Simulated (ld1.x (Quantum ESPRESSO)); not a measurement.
P: ultrasoft pseudisation with PW91, non-relativistic reference atom.

The input file (ld1.x (Quantum ESPRESSO) 7.5):

```
&input
   title='P', zed=15., rel=0, dft='PW91', iswitch=3,
   config='[Ne] 3s1.5 3p3.5 3d-2',
   nld=3, rlderiv=1.00, eminld=-15.0, emaxld=5.0, deld=0.04
 /
 &inputp
   pseudotype=3, tm=.true., lloc=-1, rcloc=0.80,
   nlcc=.false.,
   which_augfun='PSQ', rmatch_augfun_nc=.true.,
   file_pseudopw='P.UPF', file_wfcaegen='ae.wfc', file_wfcncgen='nc.wfc', file_beta='beta', file_chi='chi', file_wfcusgen='us.wfc'
 /
6
2S  1  0   2.00   0.00  0.70  0.90  0.0
3S  2  0   1.50   0.00  0.70  0.90  0.0
2P  2  1   6.00   0.00  0.80  0.85  0.0
3P  3  1   3.50   0.00  0.80  0.85  0.0
3D  3  2  -2.00   0.05  0.65  0.75  0.0
3D  3  2  -2.00   0.85  0.65  0.75  0.0
 &test
   configts(1)='2s2 2p6 3s1.5 3p3.5'
 /
```

Command:

```bash
ld1.x < P.in > P.out
```

Resulting log (shortened: banner, matrices, multipoles, cross overlaps and the repeated all-electron block are left out):

```
Program LD1 v.7.5
     --------------------------- All-electron run ----------------------------

     P

     atomic number is 15.00
     dft =PW91   lsd =0 sic =0 latt =0  beta=0.20 tr2=1.0E-14
     Exchange-correlation= PW91
                           (   1   4   2   2   0   0   0)
     mesh =1147 r(mesh) = 101.18493 a.u. xmin = -7.00 dx = 0.01250
     1 Ry =  13.60569312 eV

     n l     nl                  e(Ry)          e(Ha)          e(eV)
     1 0     1S 1( 2.00)      -152.8377       -76.4189     -2079.4634
     2 0     2S 1( 2.00)       -12.7808        -6.3904      -173.8919
     2 1     2P 1( 6.00)        -9.2201        -4.6101      -125.4462
     3 0     3S 1( 1.50)        -1.0508        -0.5254       -14.2966
     3 1     3P 1( 3.50)        -0.4295        -0.2147        -5.8431

     final scf error:  5.8E-15 reached in  27 iterations

     Etot =    -682.078038 Ry,    -341.039019 Ha,   -9280.144471 eV

     Ekin =     681.104943 Ry,     340.552472 Ha,    9266.904840 eV
     Encl =   -1622.952347 Ry,    -811.476174 Ha,  -22081.391587 eV
     Eh   =     305.872237 Ry,     152.936118 Ha,    4161.603788 eV
     Exc  =     -46.102871 Ry,     -23.051435 Ha,    -627.261513 eV

     normalization and overlap integrals

     s(1S/1S) =  1.000000  <r> =   0.1040  <r2> =    0.0145  r(max) =   0.0684
     s(2S/2S) =  1.000000  <r> =   0.5217  <r2> =    0.3245  r(max) =   0.4187
     s(2P/2P) =  1.000000  <r> =   0.4856  <r2> =    0.2960  r(max) =   0.3559
     s(3S/3S) =  1.000000  <r> =   1.8898  <r2> =    4.1561  r(max) =   1.5753
     s(3P/3P) =  1.000000  <r> =   2.3432  <r2> =    6.6107  r(max) =   1.8302

     ------------------------ End of All-electron run ------------------------

     --------------------- Generating US pseudopotential ---------------------

      Generating local potential from pseudized AE potential:
      Matching radius rcloc =   0.8000

      Local pseudo, rcloc= 0.792 Estimated cut-off energy=    38.06 Ry
      Wfc-us  2S rcutus= 0.898  Estimated cut-off energy=    65.86 Ry
      Wfc-us  3S rcutus= 0.898  Estimated cut-off energy=   137.88 Ry
      Wfc-us  2P rcutus= 0.854  Estimated cut-off energy=   113.44 Ry
      Wfc-us  3P rcutus= 0.854  Estimated cut-off energy=   218.29 Ry
      Wfc-us  3D rcutus= 0.753  Estimated cut-off energy=   183.39 Ry
      Wfc-us  3D rcutus= 0.753  Estimated cut-off energy=   184.24 Ry

     Q pseudized with Bessel functions
     Expected ecutrho=     946.4774 due to l1=  2   l2=  2

     ------------------- End of pseudopotential generation -------------------

     Computing logarithmic derivative in   0.99822
     Computing logarithmic derivative in   0.99822
     Computing the partial wave expansion
     R is outside the sphere for l=    0 j= 0.00
     R is outside the sphere for l=    0 j= 0.00
     R is outside the sphere for l=    1 j= 0.00
     R is outside the sphere for l=    1 j= 0.00
     R is outside the sphere for l=    2 j= 0.00
     R is outside the sphere for l=    2 j= 0.00

     ---------------------- Testing the pseudopotential ----------------------

     P

     atomic number is 15.00   valence charge is 13.00
     dft =PW91   lsd =0 sic =0 latt =0  beta=0.20 tr2=1.0E-14
     mesh =1147 r(mesh) = 101.18493 xmin = -7.00 dx = 0.01250

     n l     nl             e AE (Ry)        e PS (Ry)    De AE-PS (Ry)
     1 0     2S   1( 2.00)      -12.78082      -12.78082       -0.00000
     2 1     2P   1( 6.00)       -9.22013       -9.22013       -0.00000
     2 0     3S   1( 1.50)       -1.05078       -1.05078       -0.00000
     3 1     3P   1( 3.50)       -0.42946       -0.42946       -0.00000

     eps = 7.3E-15  iter =  3

     Etot =    -682.078038 Ry,    -341.039019 Ha,   -9280.144471 eV
     Etotps =  -251.119276 Ry,    -125.559638 Ha,   -3416.651805 eV

     Ekin =      92.610889 Ry,      46.305444 Ha,    1260.035330 eV
     Encl =    -500.261612 Ry,    -250.130806 Ha,   -6806.405970 eV
     Ehrt =     174.949599 Ry,      87.474799 Ha,    2380.310552 eV
     Ecxc =     -26.033576 Ry,     -13.016788 Ha,    -354.204844 eV
     Epseu=       7.615424 Ry,       3.807712 Ha,     103.613126 eV

     ---------------------- End of pseudopotential test ----------------------
```

The ghost test of this file was not conclusive. Its overlap operator is not positive definite in a basis up to 400 Ry (lowest eigenvalue s -0.14), so the file is unfit for use: the generalised eigenproblem breaks down once the basis is large enough, and its test numbers describe a broken file.

Generation and configuration tests took about 3.7 s on one core of a shared server CPU.
